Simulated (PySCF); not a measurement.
Method: M06-2X/def2-TZVP // PBE0-D3(BJ)/def2-SVP (PySCF). All species are isolated molecules in the gas phase. Delta-SCF ions had no search for a lower state. Excitations are Tamm–Dancoff values on a coarser integration grid. The basis has no diffuse functions, so Rydberg states are missing or too high.

Reference species: [Ga(CH3)3(NH3)] (neutral, multiplicity 1).

```json
{
 "S1–T1 gap (TDA)": "0.13 eV",
 "HOMO": "-7.89 eV",
 "S1 oscillator strength": "0.022",
 "vertical ionisation energy (Delta-SCF)": "8.87 eV"
}
```

Changed species: [Ga(CH3)3(N(CH3)3)] (adduct with N(CH3)3; the reference has adduct with NH3).

**Question.** Give the shifts of the S1–T1 gap (TDA), HOMO, S1 oscillator strength and vertical ionisation energy (Delta-SCF).

**Answer.** the S1–T1 gap (TDA) rises by 0.12 eV, to 0.25 eV; the HOMO falls by 0.02 eV, to -7.91 eV; the S1 oscillator strength goes up by 0.070, to 0.092; the vertical ionisation energy (Delta-SCF) drops by 0.08 eV, to 8.79 eV.
